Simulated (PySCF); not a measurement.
Cost against size for one kind of job: PySCF 2.14.0, density-fitted response routines, GIAO PBE0/pcSseg-1 NMR shielding, non-relativistic, gas phase; work: shieldings, charges and field gradients. Hardware: Arm Neoverse V1, one thread, shared host. The host was shared with other jobs, so the times are rough. Peak memory is the resident size of the whole Python process, interpreter and libraries included.

```json
{"species (SMILES)": "CC[C@H](C)B(O)O", "atoms": "18", "electrons": "56", "basis functions": "174", "SCF cycles": "12", "wall time": "?", "peak memory": "?"}
{"species (SMILES)": "CCCOB(C)O", "atoms": "18", "electrons": "56", "basis functions": "174", "SCF cycles": "13", "wall time": "?", "peak memory": "?"}
{"species (SMILES)": "COBCCOC", "atoms": "18", "electrons": "56", "basis functions": "174", "SCF cycles": "14", "wall time": "25 s", "peak memory": "0.77 GiB"}
{"species (SMILES)": "[BH3-][O+](C)CC(C)=O", "atoms": "18", "electrons": "56", "basis functions": "174", "SCF cycles": "14", "wall time": "?", "peak memory": "?"}
{"species (SMILES)": "O=CCC#C[SiH2]C#[C][GeH3]", "atoms": "17", "electrons": "98", "basis functions": "224", "SCF cycles": "14", "wall time": "56 s", "peak memory": "0.98 GiB"}
{"species (SMILES)": "FC[C@@H](C[SiH3])[SiH2]P[SiH3]", "atoms": "22", "electrons": "98", "basis functions": "234", "SCF cycles": "13", "wall time": "63 s", "peak memory": "1.0 GiB"}
```

Estimate the withheld figures.

`CC[C@H](C)B(O)O`: 25 s, 0.86 GiB; `CCCOB(C)O`: 26 s, 0.78 GiB; `[BH3-][O+](C)CC(C)=O`: 25 s, 0.78 GiB.
